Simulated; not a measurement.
The rubidium ion Rb+, 36 electrons, occupied as [Kr]. All-electron calculation, non-relativistic Kohn-Sham, exchange-only B88, spin-polarised, spherical densities, point nucleus; relativity is left out, which matters for an element this heavy. Program: a radial shooting solver on a logarithmic mesh with Libxc functionals.

Unscreened Slater integrals over Kohn-Sham orbitals (eV). They are taken over the spin-up orbitals.

F0(4p,4p): 14.211
F2(4p,4p): 7.3912
F0(4p,4s): 15.236
G1(4p,4s): 10.178
F0(4p,3d): 18.634
F2(4p,3d): 3.8200
G1(4p,3d): 1.2283
G3(4p,3d): 1.1519
F0(4p,3p): 18.630
F2(4p,3p): 3.7933
G0(4p,3p): 0.92726
G2(4p,3p): 1.0851
F0(4s,4s): 16.533
F0(4s,3d): 21.208
G2(4s,3d): 1.6691
F0(4s,3p): 21.207
G1(4s,3p): 1.4703
F0(3d,3d): 47.537
F2(3d,3d): 22.996
F4(3d,3d): 14.518
F0(3d,3p): 46.924
F2(3d,3p): 22.584
G1(3d,3p): 26.927
G3(3d,3p): 16.855
F0(3p,3p): 46.866
F2(3p,3p): 23.565

The calculation behind this took 0.21 s on one thread (processor not recorded).
